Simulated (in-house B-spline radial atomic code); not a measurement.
Ionisation energies with and without relativity, with size and susceptibility from the Dirac run. Dirac energy differences include first-order Breit, QED and recoil terms. NIST's values go from ground level to ground level; the uncertainty of those that are theory runs from under 0.1 % in few-electron ions to several per cent in heavy many-electron ones. Computed with an all-electron radial atomic-structure program (B-spline basis): non-relativistic Hartree-Fock and Dirac-Hartree-Fock, averages of the configuration (point nuclei without relativity, finite nuclei with it).

For ions that NIST doesn't list, the configuration is carried over from the isoelectronic series.

Some pairs differ by more than the removed electron.

| ion | configuration | configuration after | ionisation non-relativistic (eV) | ionisation Dirac Breit and QED (eV) | tabulated value (eV) | tabulated kind | radius at density 0.001 (bohr) | diamagnetic susceptibility (10⁻⁶ cm³/mol) |
| --- | --- | --- | --- | --- | --- | --- | --- | --- |
| S | [Ne] 3s2 3p4 | [Ne] 3s2 3p3 | 10.694 | 10.678 | 10.36001 | measured | 4.075 | -23.21 |
| Ca | [Ar] 4s2 | [Ar] 4s1 | ? | ? | ? | measured | ? | ? |
| Ru | [Kr] 4d7 5s1 | [Kr] 4d7 | ? | ? | ? | measured | ? | ? |
| Sn | [Kr] 4d10 5s2 5p2 | [Kr] 4d10 5s2 5p1 | 6.418 | 6.366 | 7.343918 | measured | 4.786 | -49.247 |
| La | [Xe] 5d1 6s2 | [Xe] 5d2 | ? | ? | ? | measured | ? | ? |
| Gd | [Xe] 4f7 5d1 6s2 | [Xe] 4f7 5d1 6s1 | 4.836 | 5.196 | 6.1498 | measured | 5.325 | -68.727 |
| Yb | [Xe] 4f14 6s2 | [Xe] 4f14 6s1 | 4.785 | 5.142 | 6.25416 | measured | 5.166 | -60.871 |
| Au | [Xe] 4f14 5d10 6s1 | [Xe] 4f14 5d10 | 5.916 | 7.655 | 9.225554 | measured | 4.285 | -47.484 |
| Db | [Rn] 5f14 6d3 7s2 | [Rn] 5f14 6d2 7s2 | 8.605 | 5.425 | 6.8 | tabulated theory | 4.954 | -69.823 |
| Mt | [Rn] 5f14 6d7 7s2 | [Rn] 5f14 6d6 7s2 | 13.192 | 8.934 | - | - | 4.558 | -65.054 |
| Lv | [Rn] 5f14 6d10 7s2 7p4 | [Rn] 5f14 6d10 7s2 7p3 | 7.979 | 8.760 | - | - | 4.94 | -77.562 |
| Ts | [Rn] 5f14 6d10 7s2 7p5 | [Rn] 5f14 6d10 7s2 7p4 | 9.054 | 10.089 | - | - | 4.912 | -78.082 |

**Question.** Fill in the row of Ca.

**Answer.** ionisation non-relativistic (eV): 5.120; ionisation Dirac Breit and QED (eV): 5.140; tabulated value (eV): 6.113156; radius at density 0.001 (bohr): 5.146; diamagnetic susceptibility (10⁻⁶ cm³/mol): -44.512.

**Question.** Fill in the row of Ru.

**Answer.** ionisation non-relativistic (eV): 5.601; ionisation Dirac Breit and QED (eV): 5.933; tabulated value (eV): 7.3605; radius at density 0.001 (bohr): 4.512; diamagnetic susceptibility (10⁻⁶ cm³/mol): -42.904.

**Question.** Fill in the row of La.

**Answer.** ionisation non-relativistic (eV): 3.883; ionisation Dirac Breit and QED (eV): 4.910; tabulated value (eV): 5.5769; radius at density 0.001 (bohr): 5.544; diamagnetic susceptibility (10⁻⁶ cm³/mol): -79.984.

Timing: 48 timed runs behind this took 0.04 to 3.8 s of wall time each (median 0.58 s), on one thread (processor not recorded).
